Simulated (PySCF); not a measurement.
## How many f electrons in CmP?

Unrestricted PBE0; Cm ANO-RCC-VDZP, P ANO-RCC-VDZP; spin-free X2C with a Gaussian nucleus (PySCF 2.14). The search starts from ions with several 5f fillings and holds each by maximum overlap.

The lowest solution has 2Ms+1 = 8, about 7.1 5f electrons, near 2.37 Å.

The lowest solution of each spin and filling, followed along the bond (rough minima from three points):

| 2Ms+1 | 5f population | ⟨S²⟩ at the start | R at minimum (Å) | Te (eV) |
| --- | --- | --- | --- | --- |
| 8 | 7.14 | 16.03 | 2.37 | 0.00 |
| 10 | 7.09 | 24.77 | 2.50 | 0.16 |
| 6 | 7.16 | 10.63 | 2.50 | 0.56 |
| 6 | 7.87 | 9.69 | 2.59 | 2.02 |

Solutions at the starting distance of 2.369 Å, counted from the lowest; the search is not exhaustive:

```json
{"2Ms+1": "8", "5f population": "7.14", "E (eV)": "0.00", "⟨S²⟩": "16.03", "⟨Lz²⟩": "0.0", "μ (D)": "-6.49"}
{"2Ms+1": "10", "5f population": "7.09", "E (eV)": "0.27", "⟨S²⟩": "24.77", "⟨Lz²⟩": "1.0", "μ (D)": "-5.69"}
{"2Ms+1": "8", "5f population": "7.10", "E (eV)": "0.32", "⟨S²⟩": "16.73", "⟨Lz²⟩": "1.0", "μ (D)": "-5.79"}
{"2Ms+1": "10", "5f population": "7.10", "E (eV)": "0.47", "⟨S²⟩": "24.82", "⟨Lz²⟩": "0.0", "μ (D)": "-5.84"}
{"2Ms+1": "6", "5f population": "7.16", "E (eV)": "0.66", "⟨S²⟩": "10.63", "⟨Lz²⟩": "1.0", "μ (D)": "-5.09"}
{"2Ms+1": "8", "5f population": "7.15", "E (eV)": "0.72", "⟨S²⟩": "16.66", "⟨Lz²⟩": "1.0", "μ (D)": "-5.23"}
{"2Ms+1": "6", "5f population": "7.16", "E (eV)": "1.11", "⟨S²⟩": "10.68", "⟨Lz²⟩": "0.0", "μ (D)": "-5.73"}
{"2Ms+1": "6", "5f population": "7.13", "E (eV)": "1.56", "⟨S²⟩": "10.65", "⟨Lz²⟩": "0.0", "μ (D)": "-2.23"}
{"2Ms+1": "10", "5f population": "7.13", "E (eV)": "1.66", "⟨S²⟩": "24.77", "⟨Lz²⟩": "0.0", "μ (D)": "-1.93"}
{"2Ms+1": "6", "5f population": "7.87", "E (eV)": "2.23", "⟨S²⟩": "9.69", "⟨Lz²⟩": "5.0", "μ (D)": "-6.42"}
{"2Ms+1": "6", "5f population": "7.91", "E (eV)": "2.37", "⟨S²⟩": "9.70", "⟨Lz²⟩": "10.0", "μ (D)": "-6.57"}
{"2Ms+1": "8", "5f population": "7.59", "E (eV)": "2.60", "⟨S²⟩": "16.35", "⟨Lz²⟩": "0.0", "μ (D)": "-7.22"}
```

Partly filled real f orbitals mix terms, so no term symbols are given. A population far from a whole number shows f orbitals mixing with d and ligand orbitals, not a clean configuration. A positive dipole means Cm(−)P(+).

Spin–orbit coupling is left out, which matters for elements this heavy, above all for dissociation energies. Counting both spins, an empty level lies below a filled one in some of these solutions, because spin and occupation are held. The state is the lowest single determinant that the PBE0 search found; with open d or f shells the true ground state can be another one.

The PySCF run behind this (2 atoms in its input) took 8.8 min (wall time) on 2 threads of Arm Neoverse V1. The host was shared with other jobs.
